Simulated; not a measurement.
Results of a calculation; reference values are marked as such.
Species: the astatine anion At-. Configuration: [Rn].

Code: a radial shooting solver on a logarithmic mesh with Libxc functionals. Model: scalar-relativistic Kohn-Sham, LDA (Slater exchange, VWN5 correlation), spin-polarised, spherical densities, finite nucleus; Fermi nuclear charge, rms radius 5.5391 fm; Watson sphere of charge +1 and radius 5.94 bohr.

Energy parts (hartree; the electron-nucleus part includes the sphere):
part                       energy
total                 -22862.6348
kinetic                26076.2761
electron-nucleus      -57280.7525
Hartree                 8741.2621
exchange-correlation    -399.4204

Orbitals (lengths in bohr, moments of r in powers of bohr; r(max) is where P^2 peaks):
\begin{tabular}{lrrrrr}
orbital & occ. & eigenvalue (hartree) & r(max) & <1/r> & <r> \\ \hline
1s & 2 & -3519.867 & 0.009311 & 107.1 & 0.01530 \\
2s & 2 & -638.1447 & 0.05437 & 25.19 & 0.06435 \\
2p & 6 & -543.2037 & 0.04556 & 21.85 & 0.05884 \\
3s & 2 & -155.6080 & 0.1534 & 9.329 & 0.1661 \\
3p & 6 & -128.6597 & 0.1542 & 8.369 & 0.1686 \\
3d & 10 & -102.3176 & 0.1257 & 7.832 & 0.1529 \\
4s & 2 & -36.53103 & 0.3436 & 4.039 & 0.3636 \\
4p & 6 & -27.69892 & 0.3637 & 3.611 & 0.3887 \\
4d & 10 & -17.84131 & 0.3685 & 3.255 & 0.4066 \\
4f & 14 & -7.04891 & 0.3270 & 2.883 & 0.4178 \\
5s & 2 & -6.74317 & 0.7354 & 1.745 & 0.7881 \\
5p & 6 & -4.18451 & 0.8190 & 1.501 & 0.8947 \\
5d & 10 & -1.34899 & 0.9655 & 1.170 & 1.124 \\
6s & 2 & -0.61882 & 1.713 & 0.6568 & 1.972 \\
6p & 6 & -0.16948 & 2.210 & 0.4553 & 2.846 \\
\end{tabular}

The highest occupied level is 6p at -4.612 eV. The density falls to 0.001 e/bohr^3 at r = 5.07 bohr. Summed over all electrons, <r^2> = 94.13 bohr^2, which gives a Langevin (diamagnetic) susceptibility term of -74.6 x 10^-6 cm^3/mol. The electron density at the nucleus is 3.79e+06 e/bohr^3 (large components only).

The calculation behind this needed 0.7 s on one thread (processor not recorded).
